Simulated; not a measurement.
Z-matrix (Å, degrees):
```
C
Ga 1 1.953
H 1 1.090 2 112.0
H 1 1.092 2 110.3 3 -121.7
H 1 1.092 2 109.0 3 120.7
O 2 1.817 1 117.5 3 165.8
H 2 1.557 1 132.5 3 -12.5
C 6 1.355 2 121.7 1 11.9
F 8 1.397 6 110.6 2 53.2
H 8 1.095 6 110.0 2 170.5
H 8 1.099 6 113.5 2 -65.0
```

The species carries charge 0 and has multiplicity 1.

Problem. List the ωB97M-V/def2-TZVPP orbital energies in eV. (An estimate is asked.)

Solution. The program gave: Occupied: -10153.59, -1257.08, -1111.29, -1111.16, -1111.14, -676.99, -525.82, -284.51, -281.23, -154.48, -107.02, -106.74, -106.68, -36.01, -30.91, -26.11, -26.00, -25.94, -25.86, -25.83, -22.03, -21.19, -17.11, -16.67, -16.33, -14.21, -13.92, -13.83, -13.05, -12.73, -11.46, -10.93, -10.20. Lowest empty: 0.66, 2.06, 2.74, 3.45, 4.04, 4.44, 4.63, 4.95.

Wall time of a run on this molecule (11 atoms): wB97M-V/def2-TZVPP single point, 14 s. It ran on 4 threads of Arm Neoverse V1. The host was shared, so the time is rough. The program was a development build.
